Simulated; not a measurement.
The mean radii <r> (bohr) of the occupied orbitals of an atom or ion are listed with their occupations. All-electron calculation, scalar-relativistic Kohn-Sham, SCAN, spin-polarised, spherical densities, finite nucleus; meta-GGA in the generalised Kohn-Sham scheme; Fermi nuclear charge, rms radius of each element as measured or else 0.836 A^(1/3) + 0.57 fm. Program: a radial shooting solver on a logarithmic mesh with Libxc functionals.

| orbital | occ. | <r> |
|---|---|---|
| 1s up | 1 | 0.01220 |
| 1s down | 1 | 0.01220 |
| 2s up | 1 | 0.05112 |
| 2s down | 1 | 0.05112 |
| 2p up | 3 | 0.04872 |
| 2p down | 3 | 0.04872 |
| 3s up | 1 | 0.1321 |
| 3s down | 1 | 0.1321 |
| 3p up | 3 | 0.1381 |
| 3p down | 3 | 0.1381 |
| 3d up | 5 | 0.1263 |
| 3d down | 5 | 0.1263 |
| 4s up | 1 | 0.2840 |
| 4s down | 1 | 0.2840 |
| 4p up | 3 | 0.3089 |
| 4p down | 3 | 0.3089 |
| 4d up | 5 | 0.3196 |
| 4d down | 5 | 0.3196 |
| 4f up | 7 | 0.3102 |
| 4f down | 7 | 0.3101 |
| 5s up | 1 | 0.5790 |
| 5s down | 1 | 0.5782 |
| 5p up | 3 | 0.6541 |
| 5p down | 3 | 0.6537 |
| 5d up | 5 | 0.7545 |
| 5d down | 5 | 0.7554 |
| 6s up | 1 | 1.275 |
| 6s down | 1 | 1.273 |
| 6p up | 3 | 1.613 |
| 6p down | 3 | 1.601 |
| 5f up | 7 | 1.104 |
| 5f down | 3 | 1.113 |
| 7s up | 1 | 3.513 |
| 6d up | 1 | 2.881 |
| 7p up | 1 | 5.269 |

Name the element and its charge. Open shells, if any, are filled with parallel spins first.

Answer. Z = 99, einsteinium, charge 0: Es in [Rn] 5f10 6d1 7s1 7p1. The 1s radius gives Z: for a bare nucleus <r> = (2 gamma + 1)/(2Z) with gamma = sqrt(1 - (Z/c)^2), 0.01203 bohr for Z = 99, and screening makes it slightly larger (0.01220 here). The occupations add up to 99, and the charge is Z minus that.

Timing: the calculation behind this took 0.35 s of wall time on one thread (processor not recorded).
